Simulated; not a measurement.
Ra10+, configuration [Xe] 4f14 5d(3/2: 4, 5/2: 5) 6s1 (not the ground configuration).

Method: Dirac Kohn-Sham, PBE, spin-unpolarised, spherical densities, finite nucleus; Fermi nuclear charge, rms radius 5.7211 fm; computed with a radial shooting solver on a logarithmic mesh with Libxc functionals.

Energy parts (eV):
| part | energy |
|---|---|
| total | -680632.19 |
| kinetic | 814498.41 |
| electron-nucleus | -1728965.43 |
| Hartree | 245717.68 |
| exchange-correlation | -11882.85 |

Orbitals (lengths in bohr, moments of r in powers of bohr; <r^-3> diverges for s and p1/2):
orbital,occ.,eigenvalue (eV),<r^-3>,<1/r>,small-component weight
1s1/2,2,-104044.6,-,113.4,1.15e-01
2s1/2,2,-19219.68,-,28.42,2.68e-02
2p1/2,2,-18525.06,-,28.39,2.70e-02
2p3/2,4,-15449.90,30090,21.65,2.32e-02
3s1/2,2,-4873.176,-,10.38,9.15e-03
3p1/2,2,-4554.711,-,10.30,9.10e-03
3p3/2,4,-3854.642,7321,8.524,8.00e-03
3d3/2,4,-3336.917,1296,8.427,7.89e-03
3d5/2,6,-3191.701,1022,8.053,7.60e-03
4s1/2,2,-1301.286,-,4.440,3.26e-03
4p1/2,2,-1159.208,-,4.333,3.16e-03
4p3/2,4,-980.8096,1882,3.722,2.73e-03
4d3/2,4,-750.7457,308.9,3.537,2.53e-03
4d5/2,6,-717.5670,237.5,3.406,2.42e-03
4f5/2,6,-416.4222,56.53,3.118,2.08e-03
4f7/2,8,-408.1521,53.20,3.069,2.03e-03
5s1/2,2,-378.3824,-,1.942,9.99e-04
5p1/2,2,-324.9950,-,1.833,9.13e-04
5p3/2,4,-284.7704,424.4,1.616,7.80e-04
5d3/2,4,-205.6055,57.48,1.407,6.15e-04
5d5/2,5,-199.5093,44.00,1.363,5.88e-04
6s1/2,1,-152.8602,-,0.9165,3.14e-04

The highest occupied level is 6s1/2 at -152.86 eV. Summed over all electrons, <r^2> = 23.09 bohr^2, which gives a Langevin (diamagnetic) susceptibility term of -18.3 x 10^-6 cm^3/mol. The density falls to 0.001 e/bohr^3 at r = 2.52 bohr. The electron density at the nucleus is 4.434e+06 e/bohr^3.

Cost: the run behind this took 0.12 s of wall time on one thread (processor not recorded).
